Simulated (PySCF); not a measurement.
Someone meant to run PySCF with PBE0/3-21G on F2Sc (SMILES [F][Sc+][F]), charge +1, singlet, at a GFN2-xTB geometry (such geometries of metal compounds can be far from the true shape) (the multiplicity is a formal guess).

The PySCF input:
```python
from pyscf import gto, scf, dft

mol = gto.M(
    atom='''
Sc    0.28637598    0.13181402    0.09608983
Sc    0.28637598    0.13181402    0.09608983
F    -0.53787985    1.05786481   -1.16690985
F    -0.13033078   -1.36543086    0.94270025
''',
    basis='3-21g',
    charge=1,
    verbose=4,
)

mf = dft.RKS(mol)
mf.xc = 'pbe0'
mf.kernel()
```

It wrote (shortened):

```
Traceback (most recent call last):
  File "input.py", line 3, in <module>
  File "site-packages/pyscf/gto/mole.py", line 119, in M
  File "site-packages/pyscf/gto/mole.py", line 2604, in build
  File "site-packages/pyscf/gto/mole.py", line 2392, in nelec
RuntimeError: Electron number 59 and spin 0 are not consistent
Note mol.spin = 2S = Nalpha - Nbeta, not 2S+1
```

Task: Why isn't this the intended calculation, and what should change?

Result: The line of atom 1 was pasted twice. The program stops before any SCF cycle: `RuntimeError: Electron number 59 and spin 0 are not consistent`. Mend: delete the second copy.
```diff
     atom='''
-Sc    0.28637598    0.13181402    0.09608983
```
The mended run converges to -955.08128 Eh.
